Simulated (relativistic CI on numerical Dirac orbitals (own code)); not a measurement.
Calculated at this level of theory: Dirac-Coulomb-Breit CI, orbitals from a KLI potential per configuration, model QED, unscaled Slater integrals (own radial code, finite nucleus).

Configurations in the expansion (outside the closed core [Kr] 4d10): 4f14 5s2 5p2, 4f14 5s 5p3, 4f14 5s2 5p 5d, 4f14 5p4, 4f14 5s2 5d2, 4f14 5s 5p2 5d, 4f14 5s2 5p 5f, 4f14 5s2 5p 5g, 4f14 5p2 5d2, 4f14 5s 5p2 5f, 4f14 5s2 5f2, 4f12 5s2 5p4, 4f13 5s2 5p3, 4f14 5p3 5d, 4f14 5s 5p 5d2, 4f13 5s 5p4, 4f14 5s 5p2 5g, 4f14 5s2 5d 5f, 4f14 5s2 5p 6s, 4f14 5s2 5d 6s, 4f14 5s2 5g2, 4f14 5p2 5f2, 4f14 5s2 5p 6p, 4f14 5p3 5f, 4f14 5s2 5d 5g, 4f14 5s 5p 5d 5f, 4f13 5s 5p3 5d, 4f14 5p3 6s, 4f13 5s2 5p 5d2, 4f13 5s2 5p2 5d, 4f14 5s 5p 5d 6s, 4f14 5s 5p2 6s, 4f14 5s2 5f 6s, 4f14 5s2 5p 6d, 4f14 5p2 5g2, 4f14 5s2 6s2. Levels of other configurations are missing.

At this charge energies of transitions that change n are usually good to better than 1 %, and those within a shell (Δn = 0) to a few per cent.

Outline of the computed level scheme of Cf XXXV. Lowest level of each configuration: 4f14 5s2 5p2 3P_0 at 0.000 eV; 4f14 5s 5p3 3P°_2 at 183.496 eV; 4f14 5s2 5p 5d 3F°_2 at 228.030 eV; 4f14 5s 5p2 5d 3D_1 at 308.173 eV; 4f14 5p4 3P_2 at 381.347 eV; 4f13 5s2 5p3 3G_5 at 383.364 eV; 4f14 5s2 5p 5f 3G_3 at 400.740 eV.

Some strong electric-dipole decays among the lowest 45 levels: 4f14 5s2 5p 5d 3D°_1 → 4f14 5s2 5p2 3P_0 (2.7e+12 s⁻¹); 4f14 5s2 5p 5d 3P°_0 → 4f14 5s2 5p2 3P_1 (1.9e+12 s⁻¹); 4f14 5s2 5p 5d 3F°_3 → 4f14 5s2 5p2 1D_2 (1.8e+12 s⁻¹); 4f14 5s2 5p 5d 3P°_1 → 4f14 5s2 5p2 3P_1 (1.7e+12 s⁻¹); 4f14 5s2 5p 5d 3D°_2 → 4f14 5s2 5p2 1D_2 (1.3e+12 s⁻¹); 4f14 5s 5p3 1D°_2 → 4f14 5s2 5p2 1D_2 (1.2e+12 s⁻¹); 4f14 5s 5p3 3P°_2 → 4f14 5s2 5p2 3P_2 (1.1e+12 s⁻¹); 4f14 5s2 5p 5d 3D°_3 → 4f14 5s2 5p2 3P_2 (1.0e+12 s⁻¹).

LS names give the leading component of a level, which can be under half, so a name can repeat, a term be missing and a line seem to break the LS rules.

Run time: the calculation behind this needed 8.8 s of wall time on one thread (processor not recorded).
